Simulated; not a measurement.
Values are calculated unless marked as measured or tabulated.
Ionisation ladder of seaborgium, from Sg to Sg9+. Each ion is in the ground configuration listed by NIST, and IE = E(next ion) - E(this ion). Code: a radial shooting solver on a logarithmic mesh with Libxc functionals. Model: Dirac Kohn-Sham, PBE, spin-unpolarised, spherical densities, finite nucleus; open shells are shared between the two j in proportion to 2j + 1; Fermi nuclear charge, rms radius 5.97 fm (estimated from 0.836 A^(1/3) + 0.57 fm).

species      configuration  E (hartree)  IE, Delta-SCF (eV)  IE, NIST (eV)       kind  error (eV)
Sg       [Rn] 5f14 6d4 7s2  -40745.5784               7.676            7.8  semi-emp.      -0.124
Sg+      [Rn] 5f14 6d3 7s2  -40745.2963              17.913           17.1  semi-emp.      +0.813
Sg2+     [Rn] 5f14 6d3 7s1  -40744.6380              25.706           25.8  semi-emp.      -0.094
Sg3+         [Rn] 5f14 6d3  -40743.6933              34.504           35.5  semi-emp.      -0.996
Sg4+         [Rn] 5f14 6d2  -40742.4253              45.912           47.2  semi-emp.      -1.288
Sg5+         [Rn] 5f14 6d1  -40740.7381              58.021           59.3  semi-emp.      -1.279
Sg6+             [Rn] 5f14  -40738.6059              109.01            109     theory        0.0
Sg7+             [Rn] 5f13  -40734.6000              131.30            122     theory        +9.3
Sg8+             [Rn] 5f12  -40729.7749              154.50            152     theory        +2.5
Sg9+             [Rn] 5f11  -40724.0971              178.57            170     theory        +8.6

Reference values: NIST Atomic Spectra Database (exp. = measured, semi-emp. = semi-empirical, theory = theoretical value adopted there). The ionisation energy per charge of the ion left behind rises most, in proportion, at Sg6+ ([Rn] 5f14), from 9.670 to 15.572 eV. Against the entries that are not theoretical the mean signed error is -0.8 % and the largest +4.8 %. Spin polarisation and multiplet splitting are left out, so open shells lie too high by an amount that depends on their filling. Sharing an open shell by 2j + 1 raises it above the true ground level by a part of the spin-orbit splitting, which enters the differences from NIST.

Beside tabulated values, note that spin-unpolarised runs miss the spin-polarisation part of the exchange energy of open shells.

Cost: 11 timed runs behind this needed 0.17 to 2.9 s of wall time each (median 0.2 s), on one thread (processor not recorded).
